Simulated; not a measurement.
A set of 12 reactions (hydrogenolysis), with CCSD(T)/CBS values in kJ/mol:

```json
{"reaction": "`[F][Ge]([Br])([Br])[Br]` + H₂ → `[Br][GeH]([Br])[Br]` + H–F", "ΔE": "29.2"}
{"reaction": "`[CH3][Ga]([Cl])[SeH]` + H₂ → `[CH3][GaH][SeH]` + HCl", "ΔE": "110.3"}
{"reaction": "`C[Si](N)(Cl)Br` + H₂ → `C[SiH](Cl)Br` + NH₃", "ΔE": "46.0"}
{"reaction": "`[SiH3][SiH](Cl)Br` + H₂ → `[SiH3][SiH2]Br` + HCl", "ΔE": "76.8"}
{"reaction": "`OC(Br)[SiH2]F` + H₂ → `OC[SiH2]F` + HBr", "ΔE": "-54.1"}
{"reaction": "`N[Si](F)(F)Br` + H₂ → `N[SiH](F)Br` + H–F", "ΔE": "127.8"}
{"reaction": "`CCNc1ccccc1` + H₂ → `CNc1ccccc1` + CH₄", "ΔE": "-59.9"}
{"reaction": "`CSC(F)[SeH]` + H₂ → `CSC[SeH]` + H–F", "ΔE": "-117.4"}
{"reaction": "`NC#CC[SiH3]` + H₂ → `C#CC[SiH3]` + NH₃", "ΔE": "-88.6"}
{"reaction": "`N=C(I)[NH][GaH2]` + H₂ → `N=CI` + `[NH2][GaH2]`", "ΔE": "-24.2"}
{"reaction": "`N[SiH2]/C=C/[SiH3]` + H₂ → `C=C[SiH2]N` + SiH₄", "ΔE": "-20.0"}
{"reaction": "`C[Si](N)(Cl)Br` + H₂ → `N[SiH](Cl)Br` + CH₄", "ΔE": "-11.2"}
```

Program: an electronic-structure code. Geometries: PBE0-D4/def2-TZVP. ΔE: electronic, gas phase. CCSD(T)/CBS adds triple-zeta CCSD(T) − MP2 to the extrapolated MP2 energy (def2 sets, frozen cores). This one scheme is used for every species. DFT in def2-TZVPP. B3LYP here is the variant with VWN-RPA as its local correlation; programs differ in this. Elements past krypton have def2 core potentials. For Br, Ga, Ge, I, Se outer-core shells are correlated without core-valence functions, which leaves a few kJ/mol of doubt a bond. Scalar relativity is left out up to krypton. Each species was taken in one conformer, which may not be the lowest.

(1) Give the mean, mean absolute and largest difference (level minus CCSD(T)/CBS, kJ/mol) for: PBE-D4, r2SCAN-D4, PBE0-D4, B3LYP-D4, B2PLYP, PBE, r2SCAN, B3LYP, HF/def2-TZVPP, MP2/def2-TZVPP, CCSD(T)/def2-TZVPP, MP2/def2-QZVPP, SCS-MP2/def2-QZVPP, MP2/CBS(def2). (Estimate.)

The largest T1 diagnostic in the set is 0.014, for `[NH2][GaH2]` (customary mark 0.02).

CCSD(T)/CBS is a level of theory with its own doubt, and the functionals carry their triple-zeta basis error, so these figures describe this set and don't rank the functionals.

Answers

(1) Computed: 
```
             level   mean  mean absolute  largest
            PBE-D4    5.3            7.0     23.3
         r2SCAN-D4    7.1            7.5     17.6
           PBE0-D4    1.3            4.1     18.0
          B3LYP-D4    3.4            5.0     13.7
            B2PLYP   -1.6            5.2     -8.8
               PBE    0.0            7.3     20.3
            r2SCAN    5.7            6.6     17.2
             B3LYP   -5.1            9.3    -15.5
     HF/def2-TZVPP  -14.2           14.4    -26.2
    MP2/def2-TZVPP    4.1            4.9     10.2
CCSD(T)/def2-TZVPP   -1.3            2.4     -7.0
    MP2/def2-QZVPP    4.9            5.8     10.3
SCS-MP2/def2-QZVPP    0.7            1.8      6.1
     MP2/CBS(def2)    5.4            6.5     11.7
```

Wall-clock times of runs on species here (2 to 20 atoms): PBE-D4/def2-TZVPP single point (31 runs), 0.1 to 6 s each on 2 to 4 threads, plus one NVIDIA H100 GPU for 2 of the runs; r2SCAN-D4/def2-TZVPP single point (31 runs), 0.2 to 12 s each on 2 to 4 threads, plus one NVIDIA H100 GPU for 2 of the runs; B3LYP-D4/def2-TZVPP single point (31 runs), 0.1 to 11 s each on 2 to 4 threads, plus one NVIDIA H100 GPU for 2 of the runs; MP2/def2-QZVPP single point (22 runs), 6 to 51 s each on 2 to 4 threads, plus one NVIDIA H100 GPU for 2 of the runs; PBE0-D4/def2-TZVP relaxation (31 runs), 0.15 to 77 s each on 2 to 4 threads, plus one NVIDIA H100 GPU for 2 of the runs; PBE0-D4/def2-TZVP vibrational analysis (28 runs), 0.15 s to 5.3 min each on 2 to 4 threads. They ran on various AMD EPYC, Arm Neoverse and Intel Xeon processors (where recorded). Some hosts and some GPUs were shared, so the times are rough. The program was a development build.
